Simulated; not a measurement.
Trend from Sc to Lr: ionisation energy by Delta-SCF between NIST ground configurations, and size. Calculated with a radial shooting solver on a logarithmic mesh with Libxc functionals: Dirac Kohn-Sham, PBE, spin-unpolarised, spherical densities, finite nucleus; open shells are shared between the two j in proportion to 2j + 1; Fermi nuclear charge, rms radius of each element as measured or else 0.836 A^(1/3) + 0.57 fm.

species,configuration,IE (eV),NIST (eV),kind,-e(HOMO) (eV),outermost,<r> outermost (bohr),r at 0.001 e/bohr^3 (bohr)
Sc,[Ar] 3d1 4s2,6.897,6.561,exp.,3.222 (3d5/2),4s1/2,3.72,4.97
Lu,[Xe] 4f14 5d1 6s2,5.260,5.426,exp.,1.632 (5d5/2),6s1/2,3.65,5.06
Lr,[Rn] 5f14 7s2 7p1,4.017,4.96,exp.,1.654 (7p3/2),7p3/2,5.54,5.25

Reference values: NIST Atomic Spectra Database (exp. = measured, semi-emp. = semi-empirical, theory = theoretical value adopted there). Spin polarisation and multiplet splitting are left out, so open shells lie too high by an amount that depends on their filling. Sharing an open shell by 2j + 1 raises it above the true ground level by a part of the spin-orbit splitting, which enters the differences from NIST.

Beside tabulated values, note that spin-unpolarised runs miss the spin-polarisation part of the exchange energy of open shells.

Time and hardware: 6 timed runs behind this took 0.09 to 0.22 s of wall time each (median 0.18 s), on one thread (processor not recorded).
